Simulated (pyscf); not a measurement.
Single points on ωB97X-D3(BJ)/def2-SVPD structures (PySCF, gas phase). MP2 and CC: frozen core, UHF for open shells. ΔMP2 is the change of the MP2 total energy from the triple- to the quadruple-zeta basis.

Question: For HC⁻=CH–CH₃ → H₂C=CH–CH₂⁻, a hydrogen shift (singlet surface; C–H broken, C–H formed), PBE/def2-TZVPD gives ΔE‡ = 36.3 kcal/mol and ΔE = -18.6 kcal/mol (zero: the reactant's lowest minimum found). In which direction and how far do B3LYP-D3(BJ)/def2-TZVPD, M06-2X/def2-TZVPD, CCSD(T)/def2-TZVPPD + ΔMP2(QZVPPD) move these?

Answer: B3LYP-D3(BJ): ΔE‡ = 42.2 kcal/mol, ΔE = -18.2 kcal/mol; M06-2X: ΔE‡ = 42.7 kcal/mol, ΔE = -17.8 kcal/mol; CCSD(T): ΔE‡ = 42.5 kcal/mol, ΔE = -15.0 kcal/mol. PBE's barrier lies under all of them, by 6.0 to 6.4 kcal/mol. Its reaction energy lies under all of them, by 0.4 to 3.6 kcal/mol. Low barriers are usual for a GGA, whose delocalisation error favours stretched bonds. On the product side the descent ends in another minimum, of other shape or electronic state, 21.2 kcal/mol over the lowest minimum found and 39.5 kcal/mol under the saddle at ωB97X-D3(BJ). At ωB97X-D3(BJ) the barrier from the zero used here is 44.5 kcal/mol. One saddle was located; it need not be the lowest between these sides. The CCSD(T) − MP2 part came from the unnamed code, without density fitting, on the same reference.
